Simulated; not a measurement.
Species: Te V. Configuration: [Kr] 4d10 5s2. Method: Dirac Kohn-Sham, PBE, spin-unpolarised, spherical densities, finite nucleus; Fermi nuclear charge, rms radius 4.7423 fm; computed with a radial shooting solver on a logarithmic mesh with Libxc functionals.

Radial electron density D(r) = 4 pi r^2 rho(r):

r (bohr),D(r) (e/bohr)
0.002911,10.84
0.003852,16.51
0.005097,24.35
0.00669,34.14
0.008852,45.84
0.01162,57.12
0.01537,65.73
0.02034,68.28
0.0267,64.63
0.03533,59.59
0.04637,61.86
0.06135,74.69
0.08118,86.26
0.1066,80.67
0.141,64.40
0.1851,63.12
0.2448,72.31
0.324,58.39
0.4252,30.80
0.5626,23.23
0.7385,26.64
0.9771,19.21
1.293,8.607
1.697,3.393
2.245,1.197
2.947,0.2698
3.9,0.02351
5.16,0.0005632

D(r) has 4 maxima, at r = 0.0195, 0.0859, 0.249, 0.727 bohr, and minima at 0.0383, 0.164, 0.528 bohr, inside which lie 2.03, 11.22, 28.95 electrons.

Cost: the run behind this took 0.12 s of wall time on one thread (processor not recorded).
